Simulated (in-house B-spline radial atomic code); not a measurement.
How numerical settings move a run on Bk+, [Rn] 5f9 7s1. Computed with an all-electron radial atomic-structure program (B-spline basis): Dirac-Hartree-Fock, average of configuration, Fermi nucleus of rms radius 5.81532 fm.

Command:
```bash
python run_scf.py task.json out
```
Settings of the sound reference run:
```
Z                97
electrons        96
configuration    [Rn] 5f9 7s1
hamiltonian      dirac
method           hf
spin_polarised   False
nucleus          fermi
rms_radius       5.815319
mass_number      247
atomic_mass      247.0703
speed_of_light   137.036
knot_spacing     0.22
spline_order     8
gauss_points     12
box_radius       35.29
max_iterations   70
damping          0.5
damped_steps     3
diis_vectors     10
tolerance        1e-08
start            Thomas-Fermi
```

Run time, properties included: 1.7 s on 1 thread of Arm Neoverse V2, on a shared host.

It converges in 11 iterations to -32183.345633 hartree, with 7s1/2 at -11.175 eV. The other runs change the listed settings, some to values that make no sense; their results aren't properties of the atom or ion. Radii are in bohr (the nuclear one in fm), a minus after a letter asks for a j subshell, and «unchanged» means within 1e-8 hartree. The run stops when the residual is below 10 × tolerance × max(1, Z/10), or a noise floor if that is larger, and the energy moves by less than 1e-8 × √|E| hartree; so very loose and very tight tolerances often act alike.

| changed settings | outcome |
| --- | --- |
| gauss_points = 4 | converged in 11 iterations, energy +9.58e-05 hartree from the reference, 7s1/2 level -5.5e-07 eV |
| spline_order = 7 | converged in 11 iterations, energy -5.02e-07 hartree from the reference |
| electrons = 104, configuration = [Rn] 5f9 7s1 9s2 9p6, max_iterations = 100 | not converged after 100 iterations, last residual 1.3e-03 |
| gauss_points = 16 | converged in 11 iterations, energy unchanged |
| electrons = 97, configuration = [Rn] 5f9 7s1 8s-1, max_iterations = 100 | stopped with error: j subshells need the Dirac Hamiltonian and l > 0 |
| gauss_points = 3 | converged in 11 iterations, energy +3.56e-02 hartree from the reference, 7s1/2 level -1.0e-04 eV |
| gauss_points = 5 | converged in 11 iterations, energy -4.48e-06 hartree from the reference |
| spline_order = 4 | converged in 11 iterations, energy +3.19e-02 hartree from the reference, 7s1/2 level +6.5e-04 eV |
| spline_order = 6 | converged in 11 iterations, energy +5.36e-05 hartree from the reference, 7s1/2 level +2.2e-06 eV |
| start = bare nucleus | converged in 14 iterations, energy unchanged, 7s1/2 level +6.1e-07 eV |
| first_knot = 0.0103, max_iterations = 100, tolerance = 0.0001 | converged in 10 iterations, energy +3.50e+01 hartree from the reference, 7s1/2 level +1.0e-02 eV |
| box_radius = 1.41, first_knot = 1.03e-05, max_iterations = 75 | converged in 9 iterations, energy +1.04e+02 hartree from the reference, 7s1/2 level +6.8e+02 eV (the program warns: 7s1/2 has a positive eigenvalue: unbound, held by the box; 5d3/2 has a positive eigenvalue: unbound, held by the box) |

**Question.** What happens with spline_order = 3?

**Answer.** Converged in 11 iterations, energy +1.41e+00 hartree from the reference, 7s1/2 level +1.9e-02 eV.

**Question.** What happens with spline_order = 5, gauss_points = 16, first_knot = 0.0309, max_iterations = 100, damped_steps = 0?

**Answer.** Converged in 10 iterations, energy +1.68e+03 hartree from the reference, 7s1/2 level -2.9e-01 eV.

**Question.** What happens with box_radius = 7.06, first_knot = 0.000103, max_iterations = 60, tolerance = 0.001?

**Answer.** Converged in 10 iterations, energy +1.34e-02 hartree from the reference, 7s1/2 level +3.5e-01 eV (the program warns: 7s1/2 reaches the box edge; 6p1/2 reaches the box edge).

**Question.** What happens with spline_order = 5?

**Answer.** Converged in 11 iterations, energy +1.20e-03 hartree from the reference, 7s1/2 level +3.2e-05 eV.
